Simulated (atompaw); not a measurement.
**Building the PAW (atompaw) potential for protactinium (Pa) (PBEsol, scalar-relativistic).**

Pa (Z = 91), PAW, made with atompaw 4.2.0.5 (PBEsol, scalar-relativistic). Core [Xe] 4f14 5d10, reference 5f2 6s2 6p6 6d1 7s2 7p0. Waves: 6s (bound): rc 1.80 bohr; 7s (bound): rc 2.60 bohr; 6p (bound): rc 2.05 bohr; 7p (bound, empty): rc 2.75 bohr; 6d (bound): rc 2.60 bohr; 6d channel at 4.6 Ry: rc 2.60 bohr; 5f (bound): rc 2.75 bohr; 5f channel at 4.8 Ry: rc 2.75 bohr. Local part: troulliermartins scheme with l = 4 at 0 Ry, radius 2.55 bohr. Core correction: smooth core density matched at 2.65 bohr. Augmentation charge: sinc compensation charge, radius 2.05 bohr; PAW radius 2.75 bohr; waves and projectors: custom rrkj gramschmidtortho.

All-electron outer shells of the reference configuration (PBEsol, scalar-relativistic, ld1.x):

| shell | level (eV) | outermost node (bohr) | outermost maximum (bohr) |
| --- | --- | --- | --- |
| 5p | -196.84 | 0.41 | 0.71 |
| 5d | -93.07 | 0.43 | 0.82 |
| 6s | -45.73 | 0.80 | 1.39 |
| 6p | -22.42 | 0.91 | 1.65 |
| 7s | -4.19 | 1.79 | 3.54 |
| 6d | -2.39 | 1.10 | 2.46 |
| 5f | -2.37 | 0.45 | 1.11 |
| 7p | -1.14 | 2.27 | 4.96 |

(1) Does this generation succeed?

Results:

(1) No. atompaw 4.2.0.5 stopped with "atompaw: The overlap operator has at least one negative eigenvalue!": the overlap operator built from these waves and projectors is not positive definite.

Timing: the atompaw run behind this lasted 17 s of wall time on one thread (processor not recorded).
